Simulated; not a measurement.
Values are calculated unless marked as measured or tabulated.
All-electron atom: the rubidium ion Rb2+ in [Ar] 3d10 4s2 4p3 5s2 (not the ground configuration).

Code: a radial shooting solver on a logarithmic mesh with Libxc functionals. Model: Dirac Kohn-Sham, HCTH/407, spin-unpolarised, spherical densities, finite nucleus; open shells fill j = l - 1/2 first; Fermi nuclear charge, rms radius 4.2036 fm.

Energy parts (eV):
part                       energy
total                  -81104.128
kinetic                 83406.925
electron-nucleus      -194710.198
Hartree                 32967.203
exchange-correlation    -2768.057

Orbitals (lengths in bohr, moments of r in powers of bohr; r(max) is where P^2 peaks; r(90%) holds 90 % of the orbital's charge):
orbital,occ.,eigenvalue (eV),r(90%),r(max),<1/r>,small-component weight
1s1/2,2,-15057.26,0.0721,0.02630,37.85,1.80e-02
2s1/2,2,-2044.922,0.275,0.1497,8.503,3.61e-03
2p1/2,2,-1859.690,0.249,0.1173,8.476,3.61e-03
2p3/2,4,-1798.875,0.255,0.1206,8.164,3.52e-03
3s1/2,2,-333.5363,0.756,0.4508,2.828,9.01e-04
3p1/2,2,-266.8510,0.776,0.4401,2.719,8.50e-04
3p3/2,4,-257.6671,0.791,0.4489,2.644,8.24e-04
3d3/2,4,-140.6695,0.843,0.3902,2.417,7.10e-04
3d5/2,6,-139.0953,0.849,0.3929,2.397,7.03e-04
4s1/2,2,-61.2705,1.99,1.225,0.9821,1.79e-04
4p1/2,2,-44.3279,2.25,1.333,0.8739,1.47e-04
4p3/2,1,-43.1823,2.28,1.356,0.8564,1.43e-04
4d3/2,0,-19.4536,3.32,1.755,0.6058,7.86e-05
4d5/2,0,-19.3426,3.34,1.765,0.6026,7.80e-05
5s1/2,2,-17.1808,4.75,3.063,0.3925,4.09e-05
5p1/2,0,-13.1149,5.51,3.492,0.3390,3.24e-05
5p3/2,0,-12.9165,5.57,3.537,0.3344,3.18e-05
4f5/2,0,-6.0512,7.13,4.301,0.2445,1.31e-05
4f7/2,0,-6.0508,7.13,4.302,0.2444,1.31e-05

The highest occupied level is 5s1/2 at -17.181 eV. The configuration is held as typed, so some empty levels lie below it. The electron density at the nucleus is 5.485e+04 e/bohr^3. Summed over all electrons, <r^2> = 42.94 bohr^2, which gives a Langevin (diamagnetic) susceptibility term of -34 x 10^-6 cm^3/mol. The density falls to 0.001 e/bohr^3 at r = 4.68 bohr.

Run on one thread of a shared host, so times are rough (Arm Neoverse V2): 0.14 s of CPU time, 0.14 s wall, 21 iterations on 2299 mesh points.
